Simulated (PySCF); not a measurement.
## Correlation energy of Hs⁶⁴⁺ (hassium, charge +64)

[Kr] 4d8, high-spin 3F determinant. Calculation: PySCF 2.14, in an even-tempered Gaussian basis (17 s from 11 bohr⁻², ratio 2.5; 14 p from 14 bohr⁻², ratio 2.5; 8 d from 14 bohr⁻², ratio 2.5; 4 f from 64 bohr⁻², ratio 2.7; 3 g from 95 bohr⁻², ratio 2.7); the spin-free X2C one-electron Hamiltonian (Gaussian nucleus). Frozen: [Ar] 3d10; 16 electrons correlated; the 32 highest virtual orbitals of each spin left out.

| level | correlation energy (mhartree) |
| --- | --- |
| CCSD | -324.25 |
| (T) | -0.31 |
| CCSD(T) | -324.56 |

Diagnostics: T1 = 0.00016, D1 = 0.0003, largest double amplitude 0.007.

Is a single reference adequate?

Yes, within this model without spin-orbit coupling: T1 lies below 0.03 and no double amplitude reaches 0.07.

At this charge the one-electron X2C treatment keeps the bare 1/r₁₂, with no two-electron picture change or Breit term. The effect here is smaller than on the frozen 1s shell; and a scalar Hamiltonian misses the large spin-orbit splitting of the p shells, which matters for ns² → np² pairs.

Spin-orbit coupling is strong in this species, so the high-spin LS determinant is a model state.

The PySCF run behind this needed 3.7 min of wall time on one thread of Arm Neoverse V2. The host was shared with other jobs. Work shared with other runs, such as the integrals, isn't counted.
